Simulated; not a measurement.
Reactions of ClH₃MoN₂O, SMILES `[NH]=[Mo](=[NH])([OH])[Cl]`.

Computed with an electronic-structure code on PBE0-D4/def2-TZVP structures; ΔE is electronic, products minus reactants. CCSD(T)/CBS is the MP2 limit (def2-TZVPP, def2-QZVPP) plus CCSD(T) − MP2 in def2-TZVPP, frozen cores. This one scheme is used for every species. Functionals use def2-TZVPP. B3LYP here is the variant with VWN-RPA as its local correlation; programs differ in this. Elements past krypton have def2 core potentials. For Mo outer-core shells are correlated without core-valence functions, which leaves a few kJ/mol of doubt a bond. Each species was taken in one conformer, which may not be the lowest.

| reaction | B3LYP-D4 (kJ/mol) | PBE-D4 (kJ/mol) | B2PLYP (kJ/mol) | CCSD(T)/def2-SVP (kJ/mol) |
| --- | --- | --- | --- | --- |
| `[NH]=[Mo](=[NH])([OH])[Cl]` + H–F → `[NH]=[Mo](=[NH])([F])[Cl]` + H₂O | -29 | -30 | -29 | -26 |
| `[NH]=[Mo](=[NH])([OH])[Cl]` + NH₃ → `[NH]=[Mo](=[NH])([NH2])[OH]` + HCl | 73 | 73 | 79 | 68 |
| `[NH]=[Mo](=[NH])([OH])[Cl]` + CH₄ → `[CH3][Mo](=[NH])(=[NH])[Cl]` + H₂O | 105 | 104 | 105 | 106 |
| `[NH]=[Mo](=[NH])([OH])[Cl]` + CH₄ → `[CH3][Mo](=[NH])(=[NH])[OH]` + HCl | 150 | 148 | 155 | 147 |
| `[NH]=[Mo](=[NH])([OH])[Cl]` + HCl → `[NH]=[Mo](=[NH])([Cl])[Cl]` + H₂O | -39 | -39 | -44 | -35 |
| `[NH]=[Mo](=[NH])([OH])[Cl]` + H₂O → `[NH]=[Mo](=[NH])([OH])[OH]` + HCl | 44 | 44 | 49 | 42 |
| `[NH]=[Mo](=[NH])([OH])[Cl]` + H–F → `[NH]=[Mo](=[NH])([OH])[F]` + HCl | 10 | 9 | 14 | 8 |
| `[NH]=[Mo](=[NH])([OH])[Cl]` + NH₃ → `[NH]=[Mo](=[NH])([NH2])[Cl]` + H₂O | 21 | 22 | 23 | 18 |

Give the CCSD(T)/CBS values in the same order. (An estimate is asked.)

The calculation gave: -25, 76, 89, 143, -48, 53, 24, 15 kJ/mol.

Largest T1 diagnostic: 0.022, for `[NH]=[Mo](=[NH])([OH])[OH]`.

Wall-clock times of runs on species here (2 to 11 atoms): CCSD(T)/def2-QZVPP single point (5 runs), 0.75 to 10 s each on 2 threads; B3LYP-D4/def2-TZVPP single point (14 runs), 0.25 to 9.5 s each on 2 to 4 threads; MP2/def2-QZVPP single point (9 runs), 8.5 to 34 s each on 4 threads; CCSD(T)/def2-TZVPP single point (14 runs), 0.25 s to 6 min each on 2 to 4 threads. They ran on various AMD EPYC, Arm Neoverse and Intel Xeon processors (where recorded). Some hosts were shared, so the times are rough. The program was a development build.
